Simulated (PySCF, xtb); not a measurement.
C2H8FNSi2, SMILES [C@H]1([Si@H]([SiH2]C1)N)F. One conformer was computed; it need not be the lowest.

Harmonic wavenumbers (cm⁻¹) from GFN2-xTB (xtb 6.7.1) at its own minimum, in rising order: 63, 125, 147, 188, 258, 334, 386, 412, 425, 480, 489, 517, 602, 629, 654, 729, 743, 801, 813, 897, 970, 1028, 1071, 1191, 1222, 1298, 1478, 1518, 2174, 2216, 2239, 2893, 2989, 3005, 3460, 3501.

Problem. What does r2SCAN-D4/def2-SVP (PySCF) give at its own minimum? (Estimate from the structure and the level; the computed values follow.)

Solution. 111, 144, 172, 228, 259, 310, 338, 389, 425, 463, 534, 621, 641, 685, 702, 739, 835, 871, 898, 934, 977, 1032, 1054, 1127, 1232, 1341, 1421, 1534, 2203, 2212, 2226, 2994, 3037, 3113, 3590, 3695. Paired by order, the mean absolute difference is 47 cm⁻¹ and the zero-point energies are 60.0 and 61.6 kcal/mol.
